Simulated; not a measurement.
Computed with an electronic-structure code on PBE0-D4/def2-TZVP structures; ΔE is electronic, products minus reactants. CCSD(T)/CBS is the MP2 limit (def2-TZVPP, def2-QZVPP) plus CCSD(T) − MP2 in def2-TZVPP, frozen cores. DFT in def2-TZVPP. B3LYP here is the variant with VWN-RPA as its local correlation; programs differ in this. For Ge outer-core shells are correlated without core-valence functions, which leaves a few kJ/mol of doubt a bond. Scalar relativity is left out up to krypton. One conformer a species, not always the lowest.

`C[SiH]1OB1O` + `[CH3][GeH]([SH])[Cl]` → `C[S][GeH]([CH3])[Cl]` + `OB1O[SiH2]1`  (substitution at a C–Si bond)

`C[SiH]1OB1O`:

Cartesian coordinates in Å:
```
C 1.354 -0.305 -1.125
Si 0.195 -0.624 0.292
O -0.245 0.796 1.197
B -1.405 0.303 0.674
O -2.673 0.732 0.755
H 0.997 0.514 -1.751
H 1.440 -1.201 -1.746
H 2.353 -0.059 -0.755
H 0.743 -1.689 1.172
H -2.758 1.532 1.288
```

`[CH3][GeH]([SH])[Cl]`:

Z-matrix (Å, degrees):
```
C
Ge 1 1.938
H 1 1.091 2 109.7
H 1 1.090 2 109.6 3 -120.5
H 1 1.090 2 109.5 3 120.0
S 2 2.212 1 112.3 3 -60.1
Cl 2 2.165 1 106.5 3 179.5
H 2 1.534 1 115.4 3 61.2
H 6 1.344 2 93.9 1 -46.9
```

`C[S][GeH]([CH3])[Cl]`:

Cartesian coordinates in Å:
```
C 1.734 1.011 0.786
S 1.115 -0.616 1.301
Ge -0.926 -0.447 0.468
C -0.986 -0.660 -1.460
Cl -2.039 -2.073 1.341
H 2.734 1.107 1.209
H 1.809 1.093 -0.298
H 1.113 1.817 1.180
H -1.567 0.871 0.946
H -0.563 -1.628 -1.727
H -2.019 -0.605 -1.806
H -0.406 0.130 -1.940
```

`OB1O[SiH2]1`:

Cartesian coordinates in Å:
```
O -1.635 -0.496 -1.172
B -0.654 -0.121 -0.338
O -0.710 0.577 0.821
Si 0.973 0.221 0.573
H -1.320 -0.988 -1.932
H 1.801 1.440 0.407
H 1.545 -0.633 1.642
```

| level | ΔE (kJ/mol) | difference from CCSD(T)/CBS |
| --- | --- | --- |
| B3LYP-D4 | 65.6 | -0.8 |
| ωB97X-V | 66.9 | 0.5 |
| B2PLYP | 68.0 | 1.6 |
| PBE | 67.0 | 0.6 |
| PBE0 | 68.9 | 2.5 |
| MP2/def2-TZVPP | 67.6 | 1.2 |
| CCSD(T)/def2-TZVPP | 67.4 | 1.0 |
| SCS-MP2/def2-QZVPP | 64.5 | -1.9 |
| HF/CBS(def2) | 67.6 | 1.2 |
| MP2/CBS(def2) | 66.5 | 0.1 |
| CCSD(T)/CBS | 66.4 | 0 |

Largest T1 diagnostic among the species: 0.015.

CCSD(T)/CBS has its own doubt, a few kJ/mol and more with outer-core shells, so smaller differences from it don't rank the levels.

Wall-clock times of runs on species here (7 to 12 atoms): PBE0-D4/def2-TZVPP single point (4 runs), 2.3 to 4.9 s each on 2 to 4 threads, plus one NVIDIA H100 GPU for one of the runs; wB97X-V/def2-TZVPP single point (4 runs), 6.5 to 11 s each on 2 to 4 threads, plus one NVIDIA H100 GPU for one of the runs; PBE0-D4/def2-TZVP relaxation (4 runs), 9 to 24 s each on 2 to 4 threads, plus one NVIDIA H100 GPU for 2 of the runs; CCSD(T)/def2-QZVPP single point, 5.9 min on one NVIDIA H100 GPU, with 3 threads. They ran on AMD EPYC 7R13 or Arm Neoverse V1 (where recorded). Some hosts and some GPUs were shared, so the times are rough. The program was a development build.
